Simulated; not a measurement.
A set of 12 reactions (redistribution), with CCSD(T)/CBS values in kJ/mol:

| reaction | ΔE |
| --- | --- |
| `[BH2][Zn][OH]` + `CB(C)O[SiH3]` → `[OH][Zn][O][SiH3]` + `BB(C)C` | 84.9 |
| `[SiH3]NPS` + `C=C[CH2][GaH2]` → `S[PH][GaH2]` + `C=CCN[SiH3]` | 20.3 |
| `O[SiH](Cl)Br` + `CO[SiH]([SiH3])S` → `CO[Si](O)(Cl)Br` + `[SiH3][SiH2]S` | -12.9 |
| `[AlH2][O][SiH3]` + `CB(F)O[SiH3]` → `[SiH3][O][AlH][O][SiH3]` + `CBF` | -22.0 |
| `C[Si](C)(C)Cl` + `CC[SiH](O)F` → `C[Si](C)(O)Cl` + `CC[SiH](C)F` | 3.9 |
| `O[Si](O)(F)[SiH3]` + `C=C[O][GaH2]` → `C=C[SiH2][Si](O)(O)F` + `[OH][GaH2]` | -58.3 |
| `[BH2][GeH2][Br]` + `P[SiH2]Cl` → `[BH2][GeH2][PH2]` + `Cl[SiH2]Br` | -17.7 |
| `O[SiH](F)[TeH]` + `BCC(=N)N` → `N=C(N)[TeH]` + `BC[SiH](O)F` | 32.8 |
| `[SiH3][O][In]([Cl])[O][SiH3]` + `C[SiH](F)F` → `[SiH3][O][InH][O][SiH3]` + `C[Si](F)(F)Cl` | -12.4 |
| `[SiH3][SnH2][SiH3]` + `CCO[SiH3]` → `C[CH2][SnH2][SiH3]` + `[SiH3]O[SiH3]` | -130.7 |
| `[SiH3][SnH2][SiH3]` + `BO[SiH](C)C` → `C[SiH](C)O[SiH3]` + `[BH2][SnH2][SiH3]` | 74.9 |
| `O=C=[N][Hf]([OH])([OH])[F]` + `C#[C][AlH2]` → `C#[C][Hf]([OH])([OH])[F]` + `O=C=[N][AlH2]` | 16.9 |

Computed with an electronic-structure code on PBE0-D4/def2-TZVP structures; ΔE is electronic, products minus reactants. CBS: MP2 limit from def2 TZ/QZ plus the TZ coupled-cluster correction, frozen cores. This one scheme is used for every species. DFT in def2-TZVPP. B3LYP here is the variant with VWN-RPA as its local correlation; programs differ in this. Elements past krypton have def2 core potentials. For Br, Ga, Ge, Hf, In, Sn, Te outer-core shells are correlated without core-valence functions, which leaves a few kJ/mol of doubt a bond. Scalar relativity is left out up to krypton. One conformer a species, not always the lowest. Close contacts that the SMILES don't draw, and that count in the energies: Ga···S 2.53 Å in `S[PH][GaH2]`.

Q: Give the mean, mean absolute and largest difference (level minus CCSD(T)/CBS, kJ/mol) for: r2SCAN-D4, B3LYP-D4, ωB97X-V, ωB97M-V, B2PLYP, PBE, r2SCAN, HF/def2-TZVPP, SCS-MP2/def2-TZVPP, CCSD/def2-TZVPP, CCSD(T)/def2-TZVPP, MP2/def2-QZVPP, SCS-MP2/def2-QZVPP, HF/CBS(def2). (An estimate is asked.)

A: the program gave:
```json
{"level": "r2SCAN-D4", "mean": "2.2", "mean absolute": "5.0", "largest": "13.4"}
{"level": "B3LYP-D4", "mean": "2.6", "mean absolute": "4.8", "largest": "10.8"}
{"level": "ωB97X-V", "mean": "2.9", "mean absolute": "4.6", "largest": "11.6"}
{"level": "ωB97M-V", "mean": "2.5", "mean absolute": "4.5", "largest": "12.4"}
{"level": "B2PLYP", "mean": "1.7", "mean absolute": "2.9", "largest": "9.2"}
{"level": "PBE", "mean": "5.5", "mean absolute": "8.6", "largest": "30.3"}
{"level": "r2SCAN", "mean": "2.4", "mean absolute": "5.0", "largest": "13.9"}
{"level": "HF/def2-TZVPP", "mean": "2.9", "mean absolute": "8.5", "largest": "19.9"}
{"level": "SCS-MP2/def2-TZVPP", "mean": "-1.1", "mean absolute": "2.9", "largest": "-8.7"}
{"level": "CCSD/def2-TZVPP", "mean": "0.0", "mean absolute": "2.1", "largest": "-5.6"}
{"level": "CCSD(T)/def2-TZVPP", "mean": "0.1", "mean absolute": "2.0", "largest": "-4.2"}
{"level": "MP2/def2-QZVPP", "mean": "-1.4", "mean absolute": "3.4", "largest": "-11.1"}
{"level": "SCS-MP2/def2-QZVPP", "mean": "-1.3", "mean absolute": "3.3", "largest": "-10.5"}
{"level": "HF/CBS(def2)", "mean": "2.1", "mean absolute": "8.9", "largest": "19.6"}
```

The largest T1 diagnostic in the set is 0.017, for `O=C=[N][Hf]([OH])([OH])[F]` (customary mark 0.02).

CCSD(T)/CBS is a level of theory with its own doubt, and the functionals carry their triple-zeta basis error, so these figures describe this set and don't rank the functionals.

Wall times of runs on species here (5 to 15 atoms): PBE0-D4/def2-TZVPP single point (47 runs), 0.8 to 18 s each on 2 to 4 threads, plus one NVIDIA H100 GPU for 4 of the runs; r2SCAN-D4/def2-TZVPP single point (47 runs), 1.2 to 25 s each on 2 to 4 threads, plus one NVIDIA H100 GPU for 4 of the runs; CCSD(T)/def2-QZVPP single point (2 runs), 4.3 to 14 s each on one NVIDIA H100 GPU, with 2 threads; wB97M-V/def2-TZVPP single point (47 runs), 2.6 to 50 s each on 2 to 4 threads, plus one NVIDIA H100 GPU for 4 of the runs; PBE0-D4/def2-TZVP relaxation (47 runs), 3.8 s to 5 min each on 2 to 4 threads, plus one NVIDIA H100 GPU for 7 of the runs; PBE0-D4/def2-TZVP vibrational analysis (39 runs), 22 s to 10 min each on 2 to 4 threads, plus one NVIDIA H100 GPU for one of the runs. They ran on various AMD EPYC, Arm Neoverse and Intel Xeon processors (where recorded). Some hosts and some GPUs were shared, so the times are rough. The program was a development build.
